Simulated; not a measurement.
Results of a calculation; reference values are marked as such.
Rg, 111 electrons, occupied as [Hg] 5f14 6p5.5 6d10 7s1.5 (fractional occupations, a model configuration).

Code: a radial shooting solver on a logarithmic mesh with Libxc functionals. Model: Dirac Kohn-Sham, OLYP, spin-unpolarised, spherical densities, finite nucleus; open shells are shared between the two j in proportion to 2j + 1; Fermi nuclear charge, rms radius 6.05 fm (estimated from 0.836 A^(1/3) + 0.57 fm).

Energy parts (eV):
total: -1257425.15
kinetic: 1775986.83
electron-nucleus: -3464754.23
Hartree: 450490.26
exchange-correlation: -19148.02

Orbitals (lengths in bohr, moments of r in powers of bohr; <r^-3> diverges for s and p1/2):
orbital     occ.  eigenvalue (eV)  <r^-3>       <r^4>       <r>  small-component weight
1s1/2          2        -186695.4       -   6.630e-08  0.009999                2.01e-01
2s1/2          2        -37766.90       -   7.994e-06   0.04099                4.95e-02
2p1/2          2        -36806.08       -   4.175e-06   0.03187                5.02e-02
2p3/2          4        -26510.58   71560  0.00001221   0.04508                3.81e-02
3s1/2          2        -10087.58       -   0.0002878    0.1085                1.74e-02
3p1/2          2        -9612.342       -   0.0002319    0.1003                1.75e-02
3p3/2          4        -7128.810   19360   0.0005024    0.1239                1.39e-02
3d3/2          4        -6377.251    3510   0.0003025    0.1056                1.38e-02
3d5/2          6        -5947.343    2354   0.0003683    0.1120                1.30e-02
4s1/2          2        -2860.092       -    0.005417    0.2329                6.76e-03
4p1/2          2        -2627.137       -    0.005214    0.2284                6.69e-03
4p3/2          4        -1922.151    5653     0.01014    0.2715                5.31e-03
4d3/2          4        -1557.771    1001    0.009634    0.2629                5.08e-03
4d5/2          6        -1442.628   647.0     0.01132    0.2744                4.79e-03
4f5/2          6        -963.7068   175.6    0.009331    0.2537                4.44e-03
4f7/2          8        -929.9402   159.3     0.01006    0.2591                4.32e-03
5s1/2          2        -730.2727       -     0.07925    0.4619                2.55e-03
5p1/2          2        -626.4944       -     0.08667    0.4695                2.44e-03
5p3/2          4        -426.1103    1598      0.1682    0.5549                1.88e-03
5d3/2          4        -274.4873   254.6      0.2253    0.5881                1.64e-03
5d5/2          6        -245.9242   160.9      0.2677    0.6140                1.52e-03
5f5/2          6         -68.0504   31.66      0.6195    0.7208                1.09e-03
5f7/2          8         -62.1784   28.16      0.6871    0.7384                1.04e-03
6s1/2          2        -126.8873       -       1.433    0.9518                7.41e-04
6p1/2    1.83333         -90.0889       -       1.946     1.019                6.46e-04
6p3/2    3.66667         -49.6029   298.9       4.658     1.259                4.28e-04
6d3/2          4          -8.9947   27.51       21.86     1.717                2.30e-04
6d5/2          6          -6.0927   15.53       35.11     1.885                1.92e-04
7s1/2        1.5          -8.4981       -       89.20     2.538                1.01e-04

The highest occupied level is 6d5/2 at -6.093 eV. Summed over all electrons, <r^2> = 78.81 bohr^2, which gives a Langevin (diamagnetic) susceptibility term of -62.4 x 10^-6 cm^3/mol.

Cost: the run behind this took 0.27 s of wall time on one thread (processor not recorded).
